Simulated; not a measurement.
A nudged elastic band was laid between two geometries of C2H5OSi (9 atoms, charge 1, multiplicity 1).

Computed with an electronic-structure code, RKS BLYP-D4/def2-SVP.

* movable images: 7
* climbing image: yes
* spring: 5.0 eV/Å²
* optimiser: quadratic models (default)
* start path: through a guess of the saddle point
* force threshold: 0.05 eV/Å
* iteration limit: 60
* end points: relaxed

Initial state:

```xyz
9
Properties=species:S:1:pos:R:3
C -0.505 1.758 -1.068
C -0.170 0.533 -0.722
Si 0.897 -0.800 -0.281
O 0.361 -1.321 1.492
H 0.196 2.616 -1.038
H -1.534 1.976 -1.419
H 0.569 -2.093 -0.948
H 0.625 -0.808 2.289
H -0.438 -1.861 1.695
```

Final state:

```xyz
9
Properties=species:S:1:pos:R:3
C -0.509 1.755 -1.068
C -0.007 0.601 -0.684
Si 0.064 -1.147 -0.456
O 0.154 -1.406 1.448
H -1.553 1.888 -1.412
H 0.126 2.665 -1.063
H 1.387 -1.754 -0.775
H 0.974 -1.293 1.984
H -0.635 -1.309 2.027
```

**Question.** Which bonds break or form, and what moves?

**Answer.** No bond is made or broken. The dihedral H7–Si3–O4–H9 goes from -40 to -166°. The two ends are copies of one structure, up to a mirror image or an exchange of like atoms.

**Question.** Give the energies along the band, and the barrier.

**Answer.** The forces met the threshold. The highest image is number 4 of 0 to 8, 118.7 kJ/mol above the ends, which have the same energy within 2 meV. A vibrational analysis at the climbing image gives one clearly imaginary mode, 703i cm⁻¹: a first-order saddle point. Limits of this set-up: the dipole of an ion depends on the origin.

| image | path coordinate (Å) | energy (kJ/mol) | dihedral H7–Si3–O4–H9 (°) |
| --- | --- | --- | --- |
| 0 | 0.00 | 0.0 | -40 |
| 1 | 1.04 | 2.3 | -93 |
| 2 | 2.07 | 4.5 | -137 |
| 3 | 3.11 | 46.9 | -139 |
| 4 | 4.14 | 118.7 | -180 |
| 5 | 4.94 | 67.5 | 147 |
| 6 | 5.74 | 13.9 | 125 |
| 7 | 6.54 | 2.5 | 154 |
| 8 | 7.34 | 0.0 | -166 |

**Question.** What is the geometry of the highest image?

**Answer.** 
```xyz
9
Properties=species:S:1:pos:R:3:forces:R:3
C -0.596 1.745 -1.061 0.00 0.00 0.01
C -0.316 0.703 -0.235 0.00 0.01 -0.02
Si 0.615 -0.776 -0.392 0.00 0.00 0.01
O 0.226 -1.315 1.353 0.00 -0.01 0.00
H -0.247 1.871 -2.102 0.00 0.00 0.00
H -1.235 2.566 -0.676 0.00 0.00 0.00
H 1.438 -2.041 -0.589 0.00 0.00 0.00
H 0.470 -2.108 1.890 0.00 0.00 0.00
H -0.354 -0.644 1.812 0.00 0.01 0.00
```

**Question.** What are the harmonic wavenumbers there?

**Answer.** 703i, 178, 182, 281, 333, 477, 558, 577, 630, 653, 880, 967, 1007, 1368, 1399, 1554, 2024, 3007, 3094, 3355, 3540 cm⁻¹.

Run time: 100 s on 1 thread of AMD EPYC 9R45 96-Core Processor (Zen 5) (shared host), peak memory 0.13 GiB.
